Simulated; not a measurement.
Gas-phase reaction in SMILES: [Br][Hg][Br] -> [Br][Hg][Br] as triplet, charge 0 (to the triplet)

Wanted: adiabatic triplet-singlet gap, E(triplet) - E(singlet) (0 K, with zero-point energies), in eV. Terms: no spin-orbit coupling; def2 sets with scalar-relativistic core potentials past Kr; UHF or UKS for open shells; no dispersion term unless named; LANL2DZ with its own core potentials from Na on. Ab initio and DFT rows: single points at B3LYP-D3(BJ) geometries, with unscaled harmonic terms from B3LYP/6-31G* (LANL2DZ past Ar) at its own minima. Levels can end on unlike triplets.

```
species                            coefficient  E at B3LYP/LANL2DZ, Eh  E at B3LYP/def2-TZVPD, Eh  zero-point energy, kcal/mol
---------------------------------  -----------  -------------------------------  ----------------------------------  ---------------------------
[Br][Hg][Br]                                -1                        -69.15206                         -5301.99658                         0.74
[Br][Hg][Br] as triplet, charge 0           +1                        -69.09258                         -5301.90597                         0.45
```

 1 Eh = 27.2114 eV and 1 eV = 23.0605 kcal/mol.

Problem. Work the quantity out at each level.

Solution. 
- B3LYP/LANL2DZ: the sum of coefficient times E is 0.05948 Eh, or 1.619 eV; the thermal terms add -0.013. Result: 1.61 eV.
- B3LYP/def2-TZVPD: the sum of coefficient times E is 0.09061 Eh, or 2.466 eV; the thermal terms add -0.013. Result: 2.45 eV.
